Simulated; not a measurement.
trans-PdBr2(PMe3)2 (C6H18Br2P2Pd), 29 atoms. Hardware: 6 threads of Intel Xeon on a shared host.

In the def2 sets Pd takes a core potential; there is no spin–orbit coupling. Correlated methods freeze 34 core orbitals; core or outer-core shells of Pd, Br are correlated, in sets that lack core-valence functions.

**Question.** How many basis functions does each of these runs have, and roughly what does it cost? PBE-D4/def2-SVP, charge 0 singlet, energy, from earlier orbitals; PBE-D4/def2-SVP, charge 0 singlet, relaxation, 4 steps; MP2/def2-SVP, charge 0 singlet, energy, from earlier orbitals; PBE-D4/def2-SVP, charge 0 triplet, energy with a search over starts; PBE-D4/def2-SVP, charge 0 triplet, energy, from earlier orbitals; PBE0-D4/def2-TZVP, charge 0 singlet, energy and forces, from earlier orbitals; RPA@PBE/def2-SVP, charge 0 singlet, energy, from earlier orbitals; r2SCAN-D4/def2-TZVP, charge 0 singlet, energy, from earlier orbitals; PBE0-D4/def2-SVP, charge 1 doublet at the geometry of the charge 0 singlet, energy; PBE-D4/def2-TZVP, charge 0 singlet, energy, from earlier orbitals; PBE-D4/def2-SVP, charge -1 doublet at the geometry of the charge 0 singlet, energy, from earlier orbitals; PBE0-D4/def2-SVP, charge 0 triplet, energy, from earlier orbitals.

**Answer.** Other jobs shared the machine, so times can vary by a factor of up to 3.

```csv
run,functions,fitting or Cholesky vectors,wall time,peak host memory (GiB)
"PBE-D4/def2-SVP, charge 0 singlet, energy, from earlier orbitals",305,3380,11 s,0.79
"PBE-D4/def2-SVP, charge 0 triplet, energy, from earlier orbitals",305,3380,20 s,0.91
"PBE-D4/def2-SVP, charge -1 doublet at the geometry of the charge 0 singlet, energy, from earlier orbitals",305,3380,20 s,0.92
"PBE-D4/def2-TZVP, charge 0 singlet, energy, from earlier orbitals",504,3523,23 s,1.7
"MP2/def2-SVP, charge 0 singlet, energy, from earlier orbitals",305,3078,33 s,1.6
"RPA@PBE/def2-SVP, charge 0 singlet, energy, from earlier orbitals",305,3078,37 s,1.6
"PBE-D4/def2-SVP, charge 0 singlet, relaxation, 4 steps",305,3380,41 s,0.8
"r2SCAN-D4/def2-TZVP, charge 0 singlet, energy, from earlier orbitals",504,3523,42 s,1.8
"PBE0-D4/def2-SVP, charge 0 triplet, energy, from earlier orbitals",305,3078,48 s,2.2
"PBE-D4/def2-SVP, charge 0 triplet, energy with a search over starts",305,3380,57 s,1.1
"PBE0-D4/def2-TZVP, charge 0 singlet, energy and forces, from earlier orbitals",504,3557,79 s,3.8
"PBE0-D4/def2-SVP, charge 1 doublet at the geometry of the charge 0 singlet, energy",305,3078,100 s,2.5
```
